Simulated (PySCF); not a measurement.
C6H14B, charge +1, singlet, at the geometry of the source list (a state made from the parent by changing its charge); B3LYP/STO-3G (PySCF).

PySCF was given this input:
```python
from pyscf import gto, scf, dft

mol = gto.Mole()
mol.atom = '''
    C    -1.156500    1.727400    0.338100
    C    -1.164100    1.343300   -0.968900
    B     0.077700    0.208200   -0.116500
    C    -0.430500   -1.165400    0.363400
    C    -1.909800   -1.551000    0.264100
    C     1.540000    0.641700   -0.360400
    C     2.630500   -0.280800    0.201000
    H    -0.561900    2.562100    0.681200
    H    -1.838100    1.303900    1.062400
    H    -0.625000    1.911000   -1.714300
    H    -1.906600    0.650700   -1.343400
    H     0.163000   -1.961400   -0.102500
    H    -0.132400   -1.244400    1.422400
    H    -2.210900   -1.649600   -0.776800
    H    -2.075000   -2.513600    0.741400
    H    -2.561200   -0.827900    0.748100
    H     1.707300    0.705700   -1.446100
    H     1.735000    1.664100   -0.019200
    H     3.613800    0.111400   -0.038700
    H     2.548800   -0.355900    1.279900
    H     2.555600   -1.279300   -0.215400
'''
mol.basis = 'sto-3g'
mol.charge = 1
mol.spin = 0
mol.verbose = 4
mol.build()

mf = dft.RKS(mol)
mf.xc = 'b3lyp'
mf.DIIS = scf.EDIIS
mf.kernel()
```

The log (banner, timings and long lists left out):

```
PySCF version 2.14.0

[INPUT] verbose = 4
[INPUT] num. atoms = 21
[INPUT] num. electrons = 54
[INPUT] charge = 1
[INPUT] spin (= nelec alpha-beta = 2S) = 0
[INPUT] symmetry False subgroup None
[INPUT] Mole.unit = angstrom
[INPUT] Symbol           X                Y                Z      unit          X                Y                Z       unit  Magmom
[...]
nuclear repulsion = 293.189998571502
number of shells = 35
number of NR pGTOs = 147
number of NR cGTOs = 49
basis = sto-3g
ecp = {}

******** <class 'pyscf.dft.rks.RKS'> ********
method = RKS
initial guess = minao
damping factor = 0
level_shift factor = 0
DIIS = <class 'pyscf.scf.diis.EDIIS'>
diis_start_cycle = 1
diis_space = 8
diis_damp = 0
SCF conv_tol = 1e-09
SCF conv_tol_grad = None
SCF max_cycles = 50
direct_scf = True
direct_scf_tol = 1e-13
XC library pyscf.dft.libxc version 7.1.2
    S. Lehtola, C. Steigemann, M. J. T. Oliveira, and M. A. L. Marques,  SoftwareX 7, 1–5 (2018)
XC functionals = b3lyp
    P. J. Stephens, F. J. Devlin, C. F. Chabalowski, and M. J. Frisch,  J. Phys. Chem. 98, 11623 (1994)
radial grids:
    Treutler-Ahlrichs [JCP 102, 346 (1995); DOI:10.1063/1.469408] (M4) radial grids

becke partition: Becke, JCP 88, 2547 (1988); DOI:10.1063/1.454033
pruning grids: <function nwchem_prune>
grids dens level: 3
symmetrized grids: False
atomic radii adjust function: <function treutler_atomic_radii_adjust>
small_rho_cutoff = 0
Set gradient conv threshold to 3.16228e-05
Initial guess from minao.
tot grids = 236072
init E= -259.161102204367
[...]
cycle= 1 E= -258.484644324442  delta_E= 0.676  |g|= 0.318  |ddm|= 5.32
[...]
cycle= 2 E= -258.485667948034  delta_E= -0.00102  |g|= 0.318  |ddm|= 0.926
[...]
cycle= 3 E= -258.521038002785  delta_E= -0.0354  |g|= 0.0256  |ddm|= 0.48
[...]
cycle= 4 E= -258.521038002917  delta_E= -1.32e-10  |g|= 0.0256  |ddm|= 1.52e-08
[...]
cycle= 5 E= -258.521038002646  delta_E= 2.71e-10  |g|= 0.0256  |ddm|= 3.13e-08
[...]
cycle= 6 E= -258.52103800292  delta_E= -2.74e-10  |g|= 0.0256  |ddm|= 3.16e-08
[...]
cycle= 7 E= -258.521038002897  delta_E= 2.25e-11  |g|= 0.0256  |ddm|= 2.34e-09
[...]
cycle= 8 E= -258.521038002942  delta_E= -4.48e-11  |g|= 0.0256  |ddm|= 4.77e-09
[...]
cycle= 9 E= -258.521038002834  delta_E= 1.08e-10  |g|= 0.0256  |ddm|= 1.24e-08
[...]
cycle= 10 E= -258.51925281677  delta_E= 0.00179  |g|= 0.0765  |ddm|= 0.0915
[...]
cycle= 11 E= -258.520823326879  delta_E= -0.00157  |g|= 0.0362  |ddm|= 0.149
[...]
[...]
[...]
cycle= 23 E= -258.521262352911  delta_E= -8.8e-11  |g|= 0.00157  |ddm|= 1.17e-07
[...]
cycle= 24 E= -258.521262352755  delta_E= 1.56e-10  |g|= 0.00157  |ddm|= 2.11e-07
[...]
cycle= 25 E= -258.521262352722  delta_E= 3.39e-11  |g|= 0.00157  |ddm|= 3.96e-08
[...]
cycle= 26 E= -258.521262352838  delta_E= -1.17e-10  |g|= 0.00157  |ddm|= 1.5e-07
[...]
cycle= 27 E= -258.521241511811  delta_E= 2.08e-05  |g|= 0.00816  |ddm|= 0.00824
[...]
cycle= 28 E= -258.521255195696  delta_E= -1.37e-05  |g|= 0.00491  |ddm|= 0.0108
[...]
cycle= 29 E= -258.521256521496  delta_E= -1.33e-06  |g|= 0.00455  |ddm|= 0.0107
[...]
cycle= 30 E= -258.521262176937  delta_E= -5.66e-06  |g|= 0.00173  |ddm|= 0.00461
[...]
cycle= 31 E= -258.521262218009  delta_E= -4.11e-08  |g|= 0.00169  |ddm|= 8.74e-05
[...]
cycle= 32 E= -258.521262203128  delta_E= 1.49e-08  |g|= 0.00171  |ddm|= 2.86e-05
[...]
cycle= 33 E= -258.521262199379  delta_E= 3.75e-09  |g|= 0.00171  |ddm|= 1.12e-05
[...]
cycle= 34 E= -258.521262189399  delta_E= 9.98e-09  |g|= 0.00172  |ddm|= 2.48e-05
[...]
cycle= 35 E= -258.521262177215  delta_E= 1.22e-08  |g|= 0.00173  |ddm|= 2.28e-05
[...]
cycle= 36 E= -258.521261866536  delta_E= 3.11e-07  |g|= 0.00197  |ddm|= 0.00491
[...]
cycle= 37 E= -258.521261686763  delta_E= 1.8e-07  |g|= 0.00214  |ddm|= 0.00391
[...]
cycle= 38 E= -258.521263124251  delta_E= -1.44e-06  |g|= 0.000379  |ddm|= 0.00309
[...]
cycle= 39 E= -258.521263139582  delta_E= -1.53e-08  |g|= 0.000311  |ddm|= 0.000108
[...]
cycle= 40 E= -258.521263121505  delta_E= 1.81e-08  |g|= 0.00039  |ddm|= 0.000125
[...]
cycle= 41 E= -258.521263056627  delta_E= 6.49e-08  |g|= 0.000595  |ddm|= 0.000304
[...]
cycle= 42 E= -258.521263087589  delta_E= -3.1e-08  |g|= 0.000506  |ddm|= 0.000281
[...]
cycle= 43 E= -258.521263072955  delta_E= 1.46e-08  |g|= 0.000546  |ddm|= 0.000166
[...]
cycle= 44 E= -258.521262936995  delta_E= 1.36e-07  |g|= 0.000853  |ddm|= 0.00074
[...]
cycle= 45 E= -258.521263057794  delta_E= -1.21e-07  |g|= 0.000587  |ddm|= 0.000716
[...]
cycle= 46 E= -258.521262990002  delta_E= 6.78e-08  |g|= 0.000749  |ddm|= 0.0016
[...]
cycle= 47 E= -258.521263078041  delta_E= -8.8e-08  |g|= 0.000536  |ddm|= 0.000257
[...]
cycle= 48 E= -258.521263169016  delta_E= -9.1e-08  |g|= 7.26e-05  |ddm|= 0.000728
[...]
cycle= 49 E= -258.521263168335  delta_E= 6.81e-10  |g|= 8.59e-05  |ddm|= 2.31e-05
[...]
cycle= 50 E= -258.521263167031  delta_E= 1.3e-09  |g|= 0.000106  |ddm|= 0.000214
SCF not converged.
SCF energy = -258.521263167031
```

The run did not converge; its last values are not results.
